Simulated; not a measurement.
Cu(CO)F (CuCOF), 4 atoms. Hardware: 4 threads of Intel Xeon Platinum 8259CL on a shared host.

The 6-31G sets use Cartesian d functions. Correlated methods freeze 12 core orbitals.

(1) How many basis functions does each of these runs have, and roughly what does it cost? PBE0-D4/def2-SVP, charge 1 doublet at the geometry of the charge 0 singlet, energy with a search over starts; PBE0-D4/def2-TZVP, charge 0 triplet at the geometry of the charge 0 singlet, energy; PBE-D4/def2-TZVP, charge 0 singlet, energy, from earlier orbitals; r2SCAN-D4/def2-TZVP, charge 1 doublet at the geometry of the charge 0 singlet, energy, from earlier orbitals; r2SCAN-D4/def2-TZVP, charge 0 singlet, energy, from earlier orbitals; CCSD(T)/def2-TZVPP, charge 1 doublet at the geometry of the charge 0 singlet, energy, from earlier orbitals; PBE0-D4/def2-TZVP, charge 0 singlet, energy, from earlier orbitals; RPA@PBE/def2-TZVP, charge 0 singlet, energy, from earlier orbitals; ωB97M-V/def2-TZVP, charge 0 singlet, energy, from earlier orbitals; PBE0-D4/def2-SVP, charge 0 singlet, energy with a search over starts; HF/6-31G, charge 0 singlet, energy; PBE-QIDH/def2-TZVP, charge 0 singlet, energy, from earlier orbitals.

## Answers

(1) Other jobs shared the machine, so times can vary by a factor of up to 3. A dash marks memory too small to be measured apart from the calling script's.

```
                                                                                                         run  functions  fitting or Cholesky vectors  wall time  peak host memory (GiB)
                                                                          HF/6-31G, charge 0 singlet, energy         56                          566      0.3 s                       –
                                           PBE-D4/def2-TZVP, charge 0 singlet, energy, from earlier orbitals        138                          940      0.8 s                       –
                                        PBE0-D4/def2-SVP, charge 0 singlet, energy with a search over starts         73                          752      0.9 s                       –
                                          PBE0-D4/def2-TZVP, charge 0 singlet, energy, from earlier orbitals        138                         1029      1.1 s                       –
                                        r2SCAN-D4/def2-TZVP, charge 0 singlet, energy, from earlier orbitals        138                          940      1.6 s                       –
                                          RPA@PBE/def2-TZVP, charge 0 singlet, energy, from earlier orbitals        138                         1084      1.6 s                       –
                                         PBE-QIDH/def2-TZVP, charge 0 singlet, energy, from earlier orbitals        138                         1084        2 s                       –
                                          ωB97M-V/def2-TZVP, charge 0 singlet, energy, from earlier orbitals        138                         1018        3 s                       –
PBE0-D4/def2-SVP, charge 1 doublet at the geometry of the charge 0 singlet, energy with a search over starts         73                          752      4.5 s                       –
r2SCAN-D4/def2-TZVP, charge 1 doublet at the geometry of the charge 0 singlet, energy, from earlier orbitals        138                          940      6.5 s                       –
                         PBE0-D4/def2-TZVP, charge 0 triplet at the geometry of the charge 0 singlet, energy        138                         1029       11 s                    0.61
 CCSD(T)/def2-TZVPP, charge 1 doublet at the geometry of the charge 0 singlet, energy, from earlier orbitals        157                         1076       56 s                     2.9
```
